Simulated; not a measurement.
Geometry optimisation, DFT PBE-D3(BJ), scalar-relativistic, plane waves, PAW.

Input:

```yaml
accuracy: low
crystal:
  lattice:
    - [5.83925, 0.0, 0.0]
    - [0.0, 5.83925, 0.0]
    - [0.0, 0.0, 5.83925]
  atoms:
    - { symbol: O, position: [0.555091, 0.6073639, 0.6580409] }
    - { symbol: H, position: [0.6030203, 0.4827352, 0.5596345] }
    - { symbol: H, position: [0.3927318, 0.6223774, 0.627587] }
    - { symbol: O, position: [0.5078111, 0.9762193, 0.3212186] }
    - { symbol: H, position: [0.526568, 1.1065128, 0.2202972] }
    - { symbol: H, position: [0.4859278, 0.8482851, 0.2179359] }
    - { symbol: O, position: [0.1441807, 0.2135977, 0.355993] }
    - { symbol: H, position: [0.2472461, 0.3429057, 0.3690428] }
    - { symbol: H, position: [0.1355096, 0.1855098, 0.1927471] }
    - { symbol: O, position: [0.0205908, 0.7450082, 0.4602428] }
    - { symbol: H, position: [0.1736857, 0.7912652, 0.4162476] }
    - { symbol: H, position: [-0.0111948, 0.8352114, 0.5957655] }
    - { symbol: O, position: [-0.0975676, 0.4445142, 1.0460226] }
    - { symbol: C, position: [0.0399937, 0.563516, 0.9431838] }
    - { symbol: H, position: [0.1499287, 0.689411, 1.0314749] }
    - { symbol: H, position: [0.0625448, 0.5522323, 0.755848] }
basis:
  ecutwfc: 420.0
kpoints:
  mp_grid: { grid: [1, 1, 1] }
hamiltonian:
  xc: pbe
  dispersion: d3bj
scf:
  occupations: { method: fermi_dirac, width: 0.02 }
  lower_state_search: "off"
relax:
  f_tol: 0.3
  max_steps: 15
  adjacent_minimum: "off"
```

Run as:

```bash
$ dft run input.yaml --threads 1 --pin off --max-ram 3072MiB --backend cpu --events-out ev --progress --plain --runs-dir out
```

**Question.** Where does it end, and by what steps?

**Answer.** The run ended unconverged. Limits of this set-up: coarse k mesh, low accuracy level. After 14 steps the energy has fallen by 2.333 eV; H2 moved furthest, 1.43 Å.

| step | energy less start (eV) | largest force component (eV/Å) | accepted |
| --- | --- | --- | --- |
| 0 | 0.0000 | 0.961 | yes |
| 1 | -0.4187 | 2.192 | yes |
| 2 | -0.5429 | 3.035 | yes |
| 3 | -1.0713 | 1.925 | yes |
| 4 | -1.4253 | 1.122 | yes |
| 5 | -1.6137 | 0.783 | yes |
| 6 | -1.7526 | 1.523 | yes |
| 7 | -1.8785 | 0.981 | yes |
| 8 | -1.9749 | 0.765 | yes |
| 9 | -2.0591 | 1.133 | yes |
| 10 | -2.1403 | 1.032 | yes |
| 11 | -2.2066 | 1.323 | yes |
| 12 | -2.2886 | 0.819 | yes |
| 13 | -2.3326 | 0.530 | yes |
| 14 | -2.1536 | 2.358 | no |

```xyz
16
Lattice="5.8392 0.0000 0.0000 0.0000 5.8392 0.0000 0.0000 0.0000 5.8392" Properties=species:S:1:pos:R:3
O 2.456 3.686 4.886
H 2.786 2.849 4.493
H 1.968 4.131 4.154
O 3.759 4.949 1.484
H 3.278 5.800 1.532
H 3.413 4.538 0.669
O 1.814 1.438 1.816
H 2.075 2.362 2.029
H 1.034 1.583 1.230
O 0.676 4.851 2.935
H 1.028 5.727 2.670
H -0.213 4.811 2.514
O -0.360 2.001 5.974
C -0.284 2.941 5.195
H -0.172 3.986 5.545
H -0.276 2.777 4.091
```

The run took 28 s on 1 thread of Arm Neoverse N1 (shared host), peak memory 0.3 GiB.
